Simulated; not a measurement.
C₂H₂BrNO (`N=C(Br)C=O`), charge 0, multiplicity 1.

Task: Give a relaxed structure at PBE0-D4/def2-TZVP. (Estimate.)

Result: Computed: 
```xyz
7

N     0.869   -1.105   -0.164
C     0.351   -0.007    0.133
Br    1.182    1.411    1.097
C    -1.069    0.256   -0.298
O    -1.669    1.263   -0.075
H     1.828   -1.215    0.159
H    -1.491   -0.603   -0.851
```
Point group Cs.

Wall-clock time of a run on this molecule: PBE0-D4/def2-TZVP vibrational analysis, 78 s. It ran on 4 threads of Arm Neoverse V2. Shared host; development build.
